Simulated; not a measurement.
Results of a calculation; reference values are marked as such.
Am IV, 92 electrons, occupied as [Rn] 5f5 7p1 (not the ground configuration).

Code: a radial shooting solver on a logarithmic mesh with Libxc functionals. Model: Dirac Kohn-Sham, LDA (Slater exchange, Perdew-Wang correlation), spin-unpolarised, spherical densities, finite nucleus; open shells fill j = l - 1/2 first; Fermi nuclear charge, rms radius 5.9048 fm.

Energy parts (hartree):
total: -30479.1512
kinetic: 37926.5187
electron-nucleus: -79120.8166
Hartree: 11206.8252
exchange-correlation: -491.6785

Orbitals (lengths in bohr, moments of r in powers of bohr; <r^-3> diverges for s and p1/2):
orbital  occ.  eigenvalue (hartree)  <r^-3>
1s1/2       2             -4594.475       -
2s1/2       2             -869.8279       -
2p1/2       2             -841.0395       -
2p3/2       4             -676.0600   39710
3s1/2       2             -222.7985       -
3p1/2       2             -209.3991       -
3p3/2       4             -171.0727    9984
3d3/2       4             -149.5899    1784
3d5/2       6             -141.9481    1347
4s1/2       2             -58.74139       -
4p1/2       2             -52.59415       -
4p3/2       4             -42.42884    2682
4d3/2       4             -32.57690   453.1
4d5/2       6             -30.72619   332.3
4f5/2       6             -17.74655   83.76
4f7/2       8             -17.25074   78.05
5s1/2       2             -14.22461       -
5p1/2       2             -11.76210       -
5p3/2       4              -9.23981   662.8
5d3/2       4              -5.60625   94.28
5d5/2       6              -5.22829   68.07
5f5/2       5              -1.35368   8.910
5f7/2       0              -1.30344   8.123
6s1/2       2              -3.07153       -
6p1/2       2              -2.32232       -
6p3/2       4              -1.87539   113.7
7p1/2       1              -0.75140       -
7p3/2       0              -0.66702   22.73

The highest occupied level is 7p1/2 at -20.447 eV. The configuration is held as typed, so some empty levels lie below it. The density falls to 0.001 e/bohr^3 at r = 4.35 bohr. The electron density at the nucleus is 7.848e+06 e/bohr^3.

Time and hardware: the calculation behind this took 0.22 s on one thread (processor not recorded).
